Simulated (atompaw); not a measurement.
Cutoff test, zirconium (Zr), PAW (atompaw)

- Element: zirconium
- Generator: atompaw 4.2.0.5
- Type: PAW
- Functional: PBE
- Relativity: scalar-relativistic
- Frozen core: [Kr]
- Valence charge: 4
- Reference configuration: 4d2 5s2 5p0
- Partial waves: 5s (bound): rc 3.00 bohr; 5s channel at 0.05 Ry: rc 3.00 bohr; 5p (bound, empty): rc 3.00 bohr; 5p channel at 0.55 Ry: rc 3.00 bohr; 4d (bound): rc 3.00 bohr; 4d channel at 0.6 Ry: rc 3.00 bohr
- Local potential: vpsmatchnc scheme with l = 3 at 0 Ry, radius 2.80 bohr
- Core correction: smooth core density matched at 2.60 bohr
- Augmentation charge: sinc compensation charge, radius 2.95 bohr; PAW radius 3.00 bohr; waves and projectors: custom polynom vanderbiltortho

The pseudo-atom Hamiltonian at the reference potential is diagonalised in spherical Bessel functions j_l(qr) that vanish at 20 bohr, with q² up to the cutoff. All-electron valence levels (Ry): 5s -0.3263, 5p -0.1080, 4d -0.2645.

Q: How do the lowest levels (Ry) of each channel move with the cutoff, and are there ghosts?

A:

| cutoff (Ry) | s #1 | s #2 | s #3 | p #1 | p #2 | p #3 | d #1 | d #2 | f #1 | f #2 | Σ f·Δε (mRy) |
| --- | --- | --- | --- | --- | --- | --- | --- | --- | --- | --- | --- |
| 8 | -5.9950 | -0.3262 | 0.0010 | -2.1559 | -0.1079 | 0.0442 | -0.2594 | 0.0488 | 0.1010 | 0.2136 | 10.5 |
| 10 | -6.1784 | -0.3262 | 0.0010 | -2.3437 | -0.1079 | 0.0442 | -0.2637 | 0.0486 | 0.1010 | 0.2135 | 1.7 |
| 12 | -6.2640 | -0.3263 | 0.0009 | -2.4171 | -0.1079 | 0.0442 | -0.2638 | 0.0486 | 0.1010 | 0.2135 | 1.4 |
| 15 | -6.3139 | -0.3263 | 0.0009 | -2.4610 | -0.1080 | 0.0442 | -0.2641 | 0.0486 | 0.1010 | 0.2135 | 0.9 |
| 18 | -6.3598 | -0.3263 | 0.0009 | -2.4754 | -0.1080 | 0.0442 | -0.2645 | 0.0486 | 0.1010 | 0.2135 | 0.2 |
| 21 | -6.3782 | -0.3263 | 0.0009 | -2.4846 | -0.1080 | 0.0442 | -0.2645 | 0.0486 | 0.1010 | 0.2135 | 0.1 |
| 400 | -6.4008 | -0.3263 | 0.0009 | -2.4975 | -0.1080 | 0.0442 | -0.2645 | 0.0486 | 0.1010 | 0.2135 | 0.0 |

Result: ghost states, extra bound levels that the all-electron valence spectrum of the same l lacks: s at -87.1 eV, p at -34.0 eV (a true bound ghost makes a file unfit for plane-wave use); 10 mRy is reached at 10 Ry and 1 mRy at 15 Ry.

Run time: the atompaw run behind this needed 8.9 s of wall time on one thread (processor not recorded). The command was `atompaw < Zr.input > Zr.log`.
